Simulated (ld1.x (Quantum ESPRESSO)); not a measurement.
# Ti (Z = 22): ultrasoft pseudisation with PBE, fully relativistic reference atom.

The input file (ld1.x (Quantum ESPRESSO) 7.5):

```
&input
   title='Ti', zed=22., rel=2, dft='PBE', iswitch=3,
   config='[Ar] 3d3 4s1 4p0', rel_dist='average',
   nld=5, rlderiv=2.45, eminld=-6.0, emaxld=5.0, deld=0.02
 /
 &inputp
   pseudotype=3, tm=.true., lloc=-1, rcloc=1.80,
   nlcc=.true., rcore=1.60,
   file_pseudopw='Ti.UPF', file_wfcaegen='ae.wfc', file_wfcncgen='nc.wfc', file_beta='beta', file_chi='chi', file_wfcusgen='us.wfc'
 /
6
3S  1  0   2.00   0.00  1.95  2.20  0.0
4S  2  0   1.00   0.00  1.95  2.20  0.0
3P  2  1   6.00   0.00  1.65  1.75  0.0
4P  3  1   0.00   0.00  1.65  1.75  0.0
3D  3  2   3.00   0.00  2.10  2.25  0.0
3D  3  2   0.00   1.35  2.10  2.25  0.0
 &test
   configts(1)='3s2 3p6 3d3 4s1 4p0'
 /
```

Command:

```bash
ld1.x < Ti.in > Ti.out
```

Output (shortened: banner, matrices, multipoles, cross overlaps and the repeated all-electron block are left out):

```
Program LD1 v.7.5
     --------------------------- All-electron run ----------------------------

     Ti
     dirac relativistic calculation

     atomic number is 22.00
     dft =PBE   lsd =0 sic =0 latt =0  beta=0.20 tr2=1.0E-14
     Exchange-correlation= PBE
                           (   1   4   3   4   0   0   0)
     mesh =1177 r(mesh) = 100.37945 a.u. xmin = -7.00 dx = 0.01250
     1 Ry =  13.60569312 eV, c = 137.03599908

     n l j   nl                  e(Ry)          e(Ha)          e(eV)
     Spin orbit split results
     1 0 0.5 1S 1( 2.00)      -357.5631      -178.7815     -4864.8933
     2 0 0.5 2S 1( 2.00)       -39.1793       -19.5896      -533.0614
     2 1 0.5 2P 1( 2.00)       -32.6551       -16.3275      -444.2952
     2 1 1.5 2P 1( 4.00)       -32.2306       -16.1153      -438.5191
     3 0 0.5 3S 1( 2.00)        -4.3593        -2.1797       -59.3117
     3 1 0.5 3P 1( 2.00)        -2.6553        -1.3277       -36.1279
     3 1 1.5 3P 1( 4.00)        -2.6080        -1.3040       -35.4840
     3 2 1.5 3D 1( 1.20)        -0.1425        -0.0712        -1.9383
     3 2 2.5 3D 1( 1.80)        -0.1397        -0.0699        -1.9009
     4 0 0.5 4S 1( 1.00)        -0.2740        -0.1370        -3.7285
     4 1 0.5 4P 1( 0.00)        -0.0831        -0.0415        -1.1302
     4 1 1.5 4P 1( 0.00)        -0.0816        -0.0408        -1.1106
     Averaged results
     1 0     1S 1( 2.00)      -357.5631      -178.7815     -4864.8933
     2 0     2S 1( 2.00)       -39.1793       -19.5896      -533.0614
     2 1     2P 1( 6.00)       -32.3721       -16.1860      -440.4445
     3 0     3S 1( 2.00)        -4.3593        -2.1797       -59.3117
     3 1     3P 1( 6.00)        -2.6238        -1.3119       -35.6987
     3 2     3D 1( 3.00)        -0.1408        -0.0704        -1.9158
     4 0     4S 1( 1.00)        -0.2740        -0.1370        -3.7285
     4 1     4P 1( 0.00)        -0.0821        -0.0411        -1.1172

     final scf error:  5.5E-15 reached in  40 iterations

     Etot =   -1707.067265 Ry,    -853.533632 Ha,  -23225.833346 eV

     Ekin =    1723.673886 Ry,     861.836943 Ha,   23451.777943 eV
     Encl =   -4065.633536 Ry,   -2032.816768 Ha,  -55315.762237 eV
     Eh   =     719.034823 Ry,     359.517412 Ha,    9782.967152 eV
     Exc  =     -84.142439 Ry,     -42.071219 Ha,   -1144.816204 eV

     normalization and overlap integrals

     s(1S/1S) =  1.000000  <r> =   0.0696  <r2> =    0.0065  r(max) =   0.0455
     s(2S/2S) =  1.000000  <r> =   0.3247  <r2> =    0.1248  r(max) =   0.2682
     s(2P/2P) =  1.000000  <r> =   0.2880  <r2> =    0.1024  r(max) =   0.2169
     s(2P/2P) =  1.000000  <r> =   0.2907  <r2> =    0.1042  r(max) =   0.2196
     s(3S/3S) =  1.000000  <r> =   1.0131  <r2> =    1.1861  r(max) =   0.8685
     s(3P/3P) =  1.000000  <r> =   1.0927  <r2> =    1.4119  r(max) =   0.9016
     s(3P/3P) =  1.000000  <r> =   1.1013  <r2> =    1.4343  r(max) =   0.9130
     s(3D/3D) =  1.000000  <r> =   1.9436  <r2> =    5.5540  r(max) =   1.0090
     s(3D/3D) =  1.000000  <r> =   1.9568  <r2> =    5.6374  r(max) =   1.0217
     s(4S/4S) =  1.000000  <r> =   3.7451  <r2> =   16.2875  r(max) =   3.0693
     s(4P/4P) =  1.000000  <r> =   5.4274  <r2> =   35.0280  r(max) =   4.1953
     s(4P/4P) =  1.000000  <r> =   5.4685  <r2> =   35.5537  r(max) =   4.1953

     ------------------------ End of All-electron run ------------------------

     --------------------- Generating US pseudopotential ---------------------

      Generating local potential from pseudized AE potential:
      Matching radius rcloc =   1.8000

      Local pseudo, rcloc= 1.793 Estimated cut-off energy=     7.70 Ry

      Computing core charge for nlcc:

       r > 1.60 : true rho core
       r < 1.60 : rho core = a sin(br)/r    a=   0.00  b=   1.85

      Integrated core pseudo-charge :   0.00

     Fully relativistic calculation: |psi|^2

     Wfc 3S LC norm =  0.99978099 SC norm =  0.00021895 missing  0.00000006

     Wfc 4S LC norm =  0.99998123 SC norm =  0.00001667 missing  0.00000211

     Wfc 3P LC norm =  0.99981345 SC norm =  0.00018648 missing  0.00000007

     Wfc 3P LC norm =  0.99981577 SC norm =  0.00018399 missing  0.00000025

     Wfc 4P LC norm =  0.99999116 SC norm =  0.00000805 missing  0.00000079

     Wfc 4P LC norm =  0.99999128 SC norm =  0.00000611 missing  0.00000261

     Wfc 3D LC norm =  0.99991778 SC norm =  0.00008212 missing  0.00000009

     Wfc 3D LC norm =  0.99991845 SC norm =  0.00007795 missing  0.00000360

      Wfc   3S  rcut= 1.933  Using Troullier-Martins method
      Wfc-us  3S rcutus= 2.190  Estimated cut-off energy=    11.96 Ry

      Wfc   4S  rcut= 1.933  Using Troullier-Martins method
      Wfc-us  4S rcutus= 2.190  Estimated cut-off energy=    24.66 Ry

      Wfc   3P  rcut= 1.664  Using Troullier-Martins method
      Wfc-us  3P rcutus= 1.749  Estimated cut-off energy=    27.38 Ry

      Wfc   3P  rcut= 1.664  Using Troullier-Martins method
      Wfc-us  3P rcutus= 1.749  Estimated cut-off energy=    27.35 Ry

      Wfc   4P  rcut= 1.664  Using Troullier-Martins method
      Wfc-us  4P rcutus= 1.749  Estimated cut-off energy=    50.69 Ry

      Wfc   4P  rcut= 1.664  Using Troullier-Martins method
      Wfc-us  4P rcutus= 1.749  Estimated cut-off energy=    50.48 Ry

      Wfc   3D  rcut= 2.083  Using Troullier-Martins method
      Wfc-us  3D rcutus= 2.246  Estimated cut-off energy=    22.75 Ry

      Wfc   3D  rcut= 2.083  Using Troullier-Martins method
      Wfc-us  3D rcutus= 2.246  Estimated cut-off energy=    22.75 Ry

      Wfc   3D  rcut= 2.083  Using Troullier-Martins method
      Wfc-us  3D rcutus= 2.246  Estimated cut-off energy=    42.56 Ry

      Wfc   3D  rcut= 2.083  Using Troullier-Martins method
      Wfc-us  3D rcutus= 2.246  Estimated cut-off energy=    42.54 Ry

     ------------------- End of pseudopotential generation -------------------

     Computing logarithmic derivative in   2.43568
     Computing logarithmic derivative in   2.43568
     Computing the partial wave expansion
     R is outside the sphere for l=    0 j= 0.50
     R is outside the sphere for l=    0 j= 0.50
     R is outside the sphere for l=    1 j= 0.50
     R is outside the sphere for l=    1 j= 0.50
     R is outside the sphere for l=    1 j= 1.50
     R is outside the sphere for l=    1 j= 1.50
     R is outside the sphere for l=    2 j= 1.50
     R is outside the sphere for l=    2 j= 1.50
     R is outside the sphere for l=    2 j= 2.50
     R is outside the sphere for l=    2 j= 2.50

     ---------------------- Testing the pseudopotential ----------------------

     Ti
     dirac relativistic calculation

     atomic number is 22.00   valence charge is 12.00
     dft =PBE   lsd =0 sic =0 latt =0  beta=0.20 tr2=1.0E-14
     mesh =1177 r(mesh) = 100.37945 xmin = -7.00 dx = 0.01250

     n l  j  nl             e AE (Ry)       e PS (Ry)    De AE-PS (Ry)
     1 0 0.5 3S   1( 2.00)       -4.35933       -4.41856        0.05923  !
     2 1 0.5 3P   1( 2.00)       -2.65535       -2.71471        0.05936  !
     2 1 1.5 3P   1( 4.00)       -2.60803       -2.66740        0.05937  !
     3 2 1.5 3D   1( 1.20)       -0.14246       -0.19466        0.05220  !
     3 2 2.5 3D   1( 1.80)       -0.13971       -0.19181        0.05210  !
     2 0 0.5 4S   1( 1.00)       -0.27404       -0.21069       -0.06335  !
     3 1 0.5 4P   1( 0.00)       -0.08307       -0.07370       -0.00937  !
     3 1 1.5 4P   1( 0.00)       -0.08163       -0.07482       -0.00681  !

     eps = 7.1E-15  iter = 20

     Etot =   -1707.067265 Ry,    -853.533632 Ha,  -23225.833346 eV
     Etotps =  -115.661879 Ry,     -57.830940 Ha,   -1573.660036 eV

     Ekin =      26.044132 Ry,      13.022066 Ha,     354.348471 eV
     Encl =    -226.773448 Ry,    -113.386724 Ha,   -3085.409941 eV
     Ehrt =      94.198731 Ry,      47.099365 Ha,    1281.639025 eV
     Ecxc =     -14.243095 Ry,      -7.121548 Ha,    -193.787183 eV
     (Ecc =      -0.000012 Ry,      -0.000006 Ha,      -0.000160 eV)
     Epseu=       5.111801 Ry,       2.555900 Ha,      69.549592 eV

     ---------------------- End of pseudopotential test ----------------------
```

A Bessel basis up to 400 Ry misses an occupied level by 0.82 Ry, so cutoffs and ghosts were not judged. Its overlap operator is not positive definite in a basis up to 400 Ry (lowest eigenvalue s -0.21), so the file is unfit for use: the generalised eigenproblem breaks down once the basis is large enough, and its test numbers describe a broken file. The potential misses its own reference levels by up to 0.9 eV.

Generation and configuration tests took about 2 s on one core of a shared server CPU.

Transferability test of the new file with ld1.x, input:

```
&input
   title='Ti', zed=22., rel=2, dft='PBE', iswitch=2,
   config='[Ar] 3d3 4s1 4p0', rel_dist='average'
 /
 &test
   file_pseudo='Ti.UPF', nconf=8,
   configts(1)='3s2 3p6 3d3 4s1 4p0',
   configts(2)='3s2 3p6 3d2 4s2 4p0',
   configts(3)='3s2 3p6 3d2 4s1 4p0',
   configts(4)='3s2 3p6 3d2 4s0 4p0',
   configts(5)='3s2 3p6 3d2.5 4s1.5 4p0',
   configts(6)='3s2 3p6 3d1 4s2 4p0',
   configts(7)='3s2 3p6 3d2 4s0 4p1',
   configts(8)='3s2 3p6 3d2 4s1.5 4p0'
 /
```

```bash
ld1.x < Ti.test.in > Ti.test.out
```

Pseudopotential blocks of its output, shortened (energy terms left out):

```
     ---------------------- Testing the pseudopotential ----------------------

     n l  j  nl             e AE (Ry)       e PS (Ry)    De AE-PS (Ry)
     1 0 0.5 3S   1( 2.00)       -4.35933       -4.41856        0.05923  !
     2 1 0.5 3P   1( 2.00)       -2.65535       -2.71471        0.05936  !
     2 1 1.5 3P   1( 4.00)       -2.60803       -2.66740        0.05937  !
     3 2 1.5 3D   1( 1.20)       -0.14246       -0.19466        0.05220  !
     3 2 2.5 3D   1( 1.80)       -0.13971       -0.19181        0.05210  !
     2 0 0.5 4S   1( 1.00)       -0.27404       -0.21069       -0.06335  !
     3 1 0.5 4P   1( 0.00)       -0.08307       -0.07370       -0.00937  !
     3 1 1.5 4P   1( 0.00)       -0.08163       -0.07482       -0.00681  !

     eps = 7.1E-15  iter = 20

     Etot =   -1707.067265 Ry,    -853.533632 Ha,  -23225.833346 eV
     Etotps =  -115.661879 Ry,     -57.830940 Ha,   -1573.660036 eV

     ---------------------- End of pseudopotential test ----------------------
```

The test run then stopped with an error in chargeps: “negative rho”.
